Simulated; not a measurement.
Reaction (redistribution): `COB(Br)C(C)C` + `[SiH3]S` → `COB(S)Br` + `CC(C)[SiH3]`

Computed with an electronic-structure code on PBE0-D4/def2-TZVP structures; ΔE is electronic, products minus reactants. CCSD(T)/CBS is the MP2 limit (def2-TZVPP, def2-QZVPP) plus CCSD(T) − MP2 in def2-TZVPP, frozen cores. DFT in def2-TZVPP. For Br outer-core shells are correlated without core-valence functions, which leaves a few kJ/mol of doubt a bond. Scalar relativity is left out up to krypton. One conformer a species, not always the lowest.

```
       species  r2SCAN0-D4 energy (Eh)
`COB(Br)C(C)C`             -2832.67442
     `[SiH3]S`              -690.06518
    `COB(S)Br`             -3112.97506
 `CC(C)[SiH3]`              -409.76520
```

Question: Work out ΔE.

Answer: ΔE = (-3112.97506) + (-409.76520) − (-2832.67442) − (-690.06518) = -0.00066 Eh = -1.7 kJ/mol. CCSD(T)/CBS gives +0.7 kJ/mol.

Largest T1 diagnostic among the species: 0.011.

At CCSD(T), def2-SVP lies −11.5 kJ/mol from the extrapolated value and def2-TZVPP −1.3 kJ/mol. From BLYP to BHLYP (50 % exact exchange), in def2-TZVPP and without D4, ΔE moves by +6.1 kJ/mol.

Wall times of runs on species here: PBE0-D4/def2-TZVP vibrational analysis (3 runs), 28 s to 3 min each. They ran on 2 to 4 threads of AMD EPYC 7B13 (where recorded). Some shared hosts; development build.
